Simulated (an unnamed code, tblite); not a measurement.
Cost and result up the ladder for RuCp(CO)2Et (C₉H₁₀O₂Ru) (22 atoms). Total charge 0; singlet. Geometry: PBE-D4/def2-SVP.

```
atom   x (Å)   y (Å)   z (Å)
 Ru1   0.138  -0.522  -0.505
  C2  -1.430   1.074   0.054
  C3  -1.842  -0.178   0.607
  C4  -2.087  -1.087  -0.492
  C5  -1.810  -0.393  -1.706
  C6  -1.392   0.951  -1.371
  H7  -1.162   1.969   0.626
  H8  -1.982  -0.400   1.672
  H9  -2.434  -2.124  -0.404
 H10  -1.904  -0.802  -2.719
 H11  -1.130   1.743  -2.082
 C12   1.326  -0.757  -1.901
 O13   2.042  -0.912  -2.811
 C14   0.877  -1.958   0.394
 O15   1.314  -2.880   0.963
 C16   1.598   0.749   0.444
 C17   1.473   0.821   1.961
 H18   1.442   1.745  -0.021
 H19   2.620   0.426   0.164
 H20   2.196   1.556   2.387
 H21   0.462   1.134   2.294
 H22   1.685  -0.155   2.445
```

The unnamed code on 2 threads of AMD EPYC 7R13 on a shared host and a share (18 GiB) of an NVIDIA H100 80GB HBM3. Times are rough, summed over both states, and most runs start from the orbitals of an earlier one. PBE0-D4/def2-TZVP serves as the yardstick here, not as an exact answer. The other state is a doublet.

In the def2 sets Ru takes a core potential; there is no spin–orbit coupling. The xTB rows come from tblite. B3LYP takes the VWN-RPA correlation. HSE06 is defined as in plane-wave codes, on full-range PBE exchange. Single mean-field runs in def2-TZVP are fitted with def2-universal-jkfit.

Raw xTB energies of ions are shifted by several eV.

```
                            level  functions  vertical IE (eV)  difference from PBE0-D4/def2-TZVP (eV)                                     remarks
r2SCAN-D4/def2-TZVP (with forces)        441              8.03                                   -0.13                                           –
               B3LYP-D4/def2-TZVP        441              8.16                                    0.00                                           –
                         GFN1-xTB         73             13.81                                    5.66                                           –
                 PBE-D4/def2-TZVP        441              7.99                                   -0.17                                           –
 HSE06-D4/def2-TZVP (with forces)        441              8.14                                   -0.02                                           –
                     HF/def2-TZVP        441              7.25                                   -0.90  spin-contaminated (⟨S²⟩ 0.87) (+1 doublet)
                         GFN2-xTB         63             12.67                                    4.51                                           –
                PBE0-D4/def2-TZVP        441              8.16                                    0.00                                           –
```

Estimate how long each takes.

HF/def2-TZVP 17 s; PBE-D4/def2-TZVP 18 s; B3LYP-D4/def2-TZVP 20 s; PBE0-D4/def2-TZVP 24 s; HSE06-D4/def2-TZVP (with forces) 29 s; r2SCAN-D4/def2-TZVP (with forces) 37 s. On shared hardware such times vary by a factor of up to 3.
